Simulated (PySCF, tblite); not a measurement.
Isomers of C6H7OP. All values are computed: GFN2-xTB (tblite) harmonic vibrations without scaling, gas phase. The method is semi-empirical: single wavenumbers can be off by several per cent or more. Modes of hydrogen on phosphorus can be 10 to 20 % off. One conformer each.

Electronic energies: PBE0/pcSseg-1 single points on the GFN2-xTB geometries (PySCF, gas phase).

```tsv
SMILES	electronic energy, lowest = 0 (kcal/mol)
C#C[P@]1(=O)C=CCC1	28.5
COc1ccccp1	0.0
C#CCP=C=COC	87.7
C=CC1=C[P@H](=O)C=C1	18.1
C=Cc1oc(C)cp1	7.4
C=Cc1pcoc1C	10.4
C=Cc1coc(C)p1	9.6
O=C=PC1=CCCC1	9.2
```

**Question.** How do GFN2-xTB zero-point energies change the relative energies?

**Answer.** 
```csv
SMILES,ZPE (kcal/mol),of it from modes above 1550 cm⁻¹,electronic (kcal/mol),"with ZPE, lowest = 0 (kcal/mol)",lowest mode (cm⁻¹),rings
COc1ccccp1,70.9,32.4,0.0,0.0,102,1
C=Cc1oc(C)cp1,70.2,33.1,7.4,6.7,34,1
O=C=PC1=CCCC1,71.5,35.3,9.2,9.8,37,1
C=Cc1coc(C)p1,70.2,33.0,9.6,9.0,76,1
C=Cc1pcoc1C,70.3,33.1,10.4,9.8,75,1
C=CC1=C[P@H](=O)C=C1,68.5,34.5,18.1,15.7,53,1
C#C[P@]1(=O)C=CCC1,69.2,36.1,28.5,26.9,67,1
C#CCP=C=COC,67.2,36.1,87.7,84.1,6,0
```

The zero-point energies span 4.3 kcal/mol, from `C#CCP=C=COC` to `O=C=PC1=CCCC1`. The lowest isomer stays, but the order above it changes.

**Question.** And how do the electronic energies of GFN2-xTB itself compare?

**Answer.** `COc1ccccp1` 1.4; `C=Cc1oc(C)cp1` 3.6; `O=C=PC1=CCCC1` 16.5; `C=Cc1coc(C)p1` 6.7; `C=Cc1pcoc1C` 6.4; `C=CC1=C[P@H](=O)C=C1` 0.0; `C#C[P@]1(=O)C=CCC1` 11.3; `C#CCP=C=COC` 81.3 kcal/mol, lowest = 0. Against the energies above, taken from the same isomer `COc1ccccp1`, the largest difference is 19.5 kcal/mol.

**Question.** What do entropy and thermal enthalpy add at 298.15 K and 1 bar (rigid rotor, harmonic oscillator, one conformer each)?

**Answer.** 
```csv
SMILES,point group,symmetry number,S (cal/(mol K)),H − H(0) (kcal/mol),ZPE + H − H(0) − TS (kcal/mol)
COc1ccccp1,Cs,1,85.9,5.40,50.7
C=Cc1oc(C)cp1,C1,1,91.4,5.86,48.8
O=C=PC1=CCCC1,C1,1,91.9,5.79,49.9
C=Cc1coc(C)p1,Cs,1,89.8,5.82,49.3
C=Cc1pcoc1C,Cs,1,89.8,5.80,49.3
C=CC1=C[P@H](=O)C=C1,C1,1,88.5,5.64,47.8
C#C[P@]1(=O)C=CCC1,C1,1,90.2,5.93,48.3
```

Not tabulated: `C#CCP=C=COC` (lowest mode only 6 cm⁻¹).

Wall-clock times with 15 atoms in the input, where recorded: PBE0/pcSseg-1 NMR shielding in PySCF (8 runs), 16 to 73 s each. They ran on one thread of various AMD EPYC and Arm Neoverse processors (where recorded). Each time covers all that its run computed. Some hosts were shared with other jobs.
